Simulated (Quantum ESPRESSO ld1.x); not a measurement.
The numbers below are computed, except where a source is named.
All-electron atom: Fr82+ in [He] 2s2 2p1 (the NIST ground configuration). Level of theory: non-relativistic Kohn-Sham, LDA (Slater exchange, VWN5 correlation), spin-unpolarised, spherical densities, point nucleus; relativity is left out, which matters for an element this heavy (ld1.x of Quantum ESPRESSO 7.5).

Radial electron density D(r) = 4 pi r^2 rho(r):

r (bohr),D(r) (e/bohr)
0.001645,11.87
0.001993,16.40
0.002415,22.36
0.002927,30.03
0.003546,39.55
0.004297,50.91
0.005206,63.73
0.006258,76.54
0.007583,88.99
0.009188,98.44
0.01113,102.5
0.01349,99.31
0.01634,88.48
0.0198,72.11
0.024,54.87
0.02884,42.82
0.03495,38.59
0.04234,42.02
0.05131,47.19
0.06217,46.81
0.07533,37.73
0.09127,23.49
0.1106,10.77
0.1329,3.640
0.1611,0.7713
0.1952,0.09802
0.2365,0.006738

D(r) has 2 maxima, at r = 0.0113, 0.0560 bohr, and minima at 0.0347 bohr, inside which lie 2.19 electrons.

Timing: the calculation behind this took 1.1 s of wall time on one thread (processor not recorded).
